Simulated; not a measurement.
Reaction (formal exchange of groups at the As–C bond): `B[AsH]C[SiH3]` + `CCO` → `B[AsH]CO` + `CC[SiH3]`

Computed with an electronic-structure code on PBE0-D4/def2-TZVP structures; ΔE is electronic, products minus reactants. CCSD(T)/CBS is the MP2 limit (def2-TZVPP, def2-QZVPP) plus CCSD(T) − MP2 in def2-TZVPP, frozen cores. Functionals use def2-TZVPP. For As outer-core shells are correlated without core-valence functions, which leaves a few kJ/mol of doubt a bond. Scalar relativity is left out up to krypton. One conformer a species, not always the lowest.

| level | ΔE (kcal/mol) | difference from CCSD(T)/CBS |
| --- | --- | --- |
| r2SCAN-D4 | 6.9 | -0.5 |
| B2PLYP | 6.5 | -0.9 |
| PBE | 6.2 | -1.2 |
| r2SCAN | 6.8 | -0.6 |
| HF/def2-TZVPP | 6.2 | -1.2 |
| CCSD/def2-TZVPP | 7.0 | -0.4 |
| CCSD(T)/def2-TZVPP | 7.2 | -0.2 |
| MP2/def2-QZVPP | 7.7 | 0.3 |
| HF/CBS(def2) | 6.3 | -1.1 |
| CCSD/CBS(def2) | 7.2 | -0.2 |
| CCSD(T)/CBS | 7.4 | 0 |

Largest T1 diagnostic among the species: 0.014.

The D4 term adds +0.8 kcal/mol with B3LYP and +0.5 kcal/mol with PBE0; it sums over pairs of atoms, weighted by their polarisabilities, and B3LYP, whose exchange is more repulsive, gets the larger term. In def2-TZVPP, CCSD(T) changes the Hartree–Fock value by +1.0 kcal/mol (the triples alone add +0.3 kcal/mol) and MP2 changes it by +1.3 kcal/mol.

B3LYP here is the variant with VWN-RPA as its local correlation; programs differ in this.

CCSD(T)/CBS has its own doubt, a few kJ/mol and more with outer-core shells, so smaller differences from it don't rank the levels.

Wall times of runs on species here (9 to 12 atoms): PBE0-D4/def2-TZVPP single point (4 runs), 2.2 to 3 s each; PBE0-D4/def2-TZVP relaxation (4 runs), 14 s to 2.7 min each; MP2/def2-QZVPP single point (4 runs), 15 to 26 s each; PBE0-D4/def2-TZVP vibrational analysis (3 runs), 63 s to 1.9 min each. They ran on 2 to 4 threads of Arm Neoverse V2 (where recorded). Some hosts were shared, so the times are rough. The program was a development build.
